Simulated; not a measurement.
All-electron atom: Gd15+ in [Kr] 4d10 4f3. All-electron calculation, Dirac Kohn-Sham, BLYP, spin-unpolarised, spherical densities, finite nucleus; open shells fill j = l - 1/2 first; Fermi nuclear charge, rms radius 5.1569 fm. Program: a radial shooting solver on a logarithmic mesh with Libxc functionals.

Unscreened Slater integrals over Kohn-Sham orbitals (hartree). Large and small components are both included. Empty in this configuration: 4f7/2.

| integral | value |
|---|---|
| F0(4f5/2,4f5/2) | 1.4043 |
| F2(4f5/2,4f5/2) | 0.71353 |
| F4(4f5/2,4f5/2) | 0.45815 |
| F0(4f5/2,4d5/2) | 1.4336 |
| F2(4f5/2,4d5/2) | 0.71824 |
| F4(4f5/2,4d5/2) | 0.46683 |
| G1(4f5/2,4d5/2) | 0.82539 |
| G3(4f5/2,4d5/2) | 0.53558 |
| G5(4f5/2,4d5/2) | 0.38376 |
| F0(4f5/2,4d3/2) | 1.4433 |
| F2(4f5/2,4d3/2) | 0.72326 |
| G1(4f5/2,4d3/2) | 0.83648 |
| G3(4f5/2,4d3/2) | 0.54156 |
| F0(4f5/2,4p3/2) | 1.4667 |
| F2(4f5/2,4p3/2) | 0.74387 |
| G2(4f5/2,4p3/2) | 0.64620 |
| G4(4f5/2,4p3/2) | 0.45424 |
| F0(4f5/2,4f7/2) | 1.4003 |
| F2(4f5/2,4f7/2) | 0.71185 |
| F4(4f5/2,4f7/2) | 0.45715 |
| G2(4f5/2,4f7/2) | 0.70987 |
| G4(4f5/2,4f7/2) | 0.45594 |
| G6(4f5/2,4f7/2) | 0.33122 |
| F0(4d5/2,4d5/2) | 1.4788 |
| F2(4d5/2,4d5/2) | 0.75693 |
| F4(4d5/2,4d5/2) | 0.50981 |
| F0(4d5/2,4d3/2) | 1.4890 |
| F2(4d5/2,4d3/2) | 0.76139 |
| G2(4d5/2,4d3/2) | 0.75969 |
| G4(4d5/2,4d3/2) | 0.51171 |
| F0(4d5/2,4p3/2) | 1.5124 |
| F2(4d5/2,4p3/2) | 0.78027 |
| G1(4d5/2,4p3/2) | 0.98631 |
| G3(4d5/2,4p3/2) | 0.62246 |
| F0(4d5/2,4f7/2) | 1.4294 |
| F2(4d5/2,4f7/2) | 0.71692 |
| F4(4d5/2,4f7/2) | 0.46619 |
| G1(4d5/2,4f7/2) | 0.82612 |
| G3(4d5/2,4f7/2) | 0.53593 |
| G5(4d5/2,4f7/2) | 0.38398 |
| F0(4d3/2,4d3/2) | 1.4994 |
| F2(4d3/2,4d3/2) | 0.76632 |
| F0(4d3/2,4p3/2) | 1.5233 |
| F2(4d3/2,4p3/2) | 0.78554 |
| G1(4d3/2,4p3/2) | 0.98952 |
| G3(4d3/2,4p3/2) | 0.62532 |
| F0(4d3/2,4f7/2) | 1.4390 |
| F2(4d3/2,4f7/2) | 0.72181 |
| G3(4d3/2,4f7/2) | 0.54003 |
| G5(4d3/2,4f7/2) | 0.38657 |
| F0(4p3/2,4p3/2) | 1.5506 |
| F2(4p3/2,4p3/2) | 0.81378 |
| F0(4p3/2,4f7/2) | 1.4622 |
| F2(4p3/2,4f7/2) | 0.74219 |
| G2(4p3/2,4f7/2) | 0.64606 |
| G4(4p3/2,4f7/2) | 0.45401 |
| F0(4f7/2,4f7/2) | 1.3963 |
| F2(4f7/2,4f7/2) | 0.71023 |
| F4(4f7/2,4f7/2) | 0.45620 |
| F6(4f7/2,4f7/2) | 0.33142 |

Run time: the run behind this needed 0.12 s of wall time on one thread (processor not recorded).
